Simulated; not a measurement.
One change: `NBC(N)S` becomes `NC(S)O[SiH3]`.

PBE0-D4/def2-TZVP geometries, multiplicity 1. Each molecule was computed in one conformer, which needn't be the lowest.

```csv
property,`NBC(N)S`
LUMO energy (ωB97M-V/def2-TZVPP) / eV,1.79
size of the dipole moment (PBE/def2-TZVPP) / D,3.48
LUMO energy (PBE0/def2-TZVPP) / eV,0.06
size of the dipole moment (ωB97M-V/def2-TZVPP) / D,3.57
HOMO energy (ωB97M-V/def2-TZVPP) / eV,-8.64
HOMO energy (B3LYP/def2-TZVPP) / eV,-6.20
```

(1) Give the same properties after the change, and the shifts. (An estimate is asked.)

## Answers

(1) The program gave:
| property | `NC(S)O[SiH3]` | shift |
| --- | --- | --- |
| LUMO energy (ωB97M-V/def2-TZVPP) / eV | 1.77 | -0.02 |
| size of the dipole moment (PBE/def2-TZVPP) / D | 1.59 | -1.89 |
| LUMO energy (PBE0/def2-TZVPP) / eV | 0.11 | 0.05 |
| size of the dipole moment (ωB97M-V/def2-TZVPP) / D | 1.60 | -1.97 |
| HOMO energy (ωB97M-V/def2-TZVPP) / eV | -9.41 | -0.77 |
| HOMO energy (B3LYP/def2-TZVPP) / eV | -6.89 | -0.69 |

With PBE0 the HOMO falls by 0.73 eV and the LUMO rises by 0.05 eV, so the gap widens by about 0.78 eV. PBE moves the HOMO by -0.71 eV and ωB97M-V by -0.77 eV. Dipoles are sizes alone; their direction can turn.

B3LYP here is the variant with VWN-RPA as its local correlation; programs differ in this.

Positive LUMOs are unbound, so they and the gaps depend on the basis.

Wall-clock times of runs on species here (12 atoms): PBE0-D4/def2-TZVPP single point (2 runs), 3.2 to 6.5 s each; B97M-V/def2-TZVPP single point, 9.5 s; wB97M-V/def2-TZVPP single point (2 runs), 12 to 23 s each; PBE0-D4/def2-TZVP relaxation (2 runs), 43 to 84 s each; PBE0-D4/def2-TZVP vibrational analysis, 2.5 min. They ran on 4 threads of Arm Neoverse N1 (where recorded). Some hosts were shared, so the times are rough. The program was a development build.
